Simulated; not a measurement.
Harmonic frequencies (cm⁻¹) at PBE0-D4/def2-TZVP from the program: 169, 195, 222, 332, 507, 509, 591, 709, 766, 930, 1025, 1056, 1161, 1287, 1382, 1429, 1461, 1472, 1724, 3057, 3120, 3164, 3278, 3725.

Each molecule was computed in one conformer, which needn't be the lowest.

Question: Which molecule is it?
A. `OC/C=C/Br`
B. `NBNC=O`
C. `[F][Zn][GeH]1[CH2][SiH2]1`
D. `C/C(O)=C/Br`

Answer: D.

Wall-clock times of runs on species here: PBE0-D4/def2-TZVP vibrational analysis (4 runs), 1.7 to 4.6 min each. They ran on 2 to 4 threads of various AMD EPYC and Arm Neoverse processors (where recorded), plus one NVIDIA H100 GPU for one of the runs. Some shared hosts and GPUs; development build.
